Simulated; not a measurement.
The vanadium ion V+, configuration [Ar] 3d4.

Calculated with a radial shooting solver on a logarithmic mesh with Libxc functionals: Dirac Kohn-Sham, PBE, spin-unpolarised, spherical densities, point nucleus; open shells fill j = l - 1/2 first.

Energy parts (hartree):
total: -948.75736
kinetic: 958.94359
electron-nucleus: -2257.25032
Hartree: 394.72369
exchange-correlation: -45.17433

Orbitals (lengths in bohr, moments of r in powers of bohr; r(90%) holds 90 % of the orbital's charge):
| orbital | occ. | eigenvalue (hartree) | <r> | r(90%) | <r^2> | small-component weight |
|---|---|---|---|---|---|---|
| 1s1/2 | 2 | -197.2248 | 0.06643 | 0.119 | 0.005936 | 6.80e-03 |
| 2s1/2 | 2 | -22.22203 | 0.3080 | 0.478 | 0.1122 | 1.20e-03 |
| 2p1/2 | 2 | -18.74349 | 0.2721 | 0.448 | 0.09136 | 1.18e-03 |
| 2p3/2 | 4 | -18.48239 | 0.2749 | 0.451 | 0.09309 | 1.17e-03 |
| 3s1/2 | 2 | -2.68739 | 0.9556 | 1.43 | 1.055 | 2.48e-04 |
| 3p1/2 | 2 | -1.75202 | 1.024 | 1.58 | 1.239 | 2.13e-04 |
| 3p3/2 | 4 | -1.72224 | 1.033 | 1.60 | 1.261 | 2.10e-04 |
| 3d3/2 | 4 | -0.33050 | 1.551 | 2.79 | 3.275 | 1.09e-04 |
| 3d5/2 | 0 | -0.32837 | 1.558 | 2.81 | 3.306 | 1.08e-04 |

The highest occupied level is 3d3/2 at -8.993 eV. For comparison, the ionisation energy in NIST's Atomic Spectra Database is 14.63 eV (measured). In exact Kohn-Sham theory the highest level is minus the ionisation energy, but local and semilocal functionals leave it too shallow, through self-interaction and a potential that decays too fast; potentials with the right tail come closer. Summed over all electrons, <r^2> = 23.53 bohr^2, which gives a Langevin (diamagnetic) susceptibility term of -18.6 x 10^-6 cm^3/mol.

Beside tabulated values, note that spin-unpolarised runs miss the spin-polarisation part of the exchange energy of open shells.

The run behind this took 0.15 s (wall time) on one thread (processor not recorded).
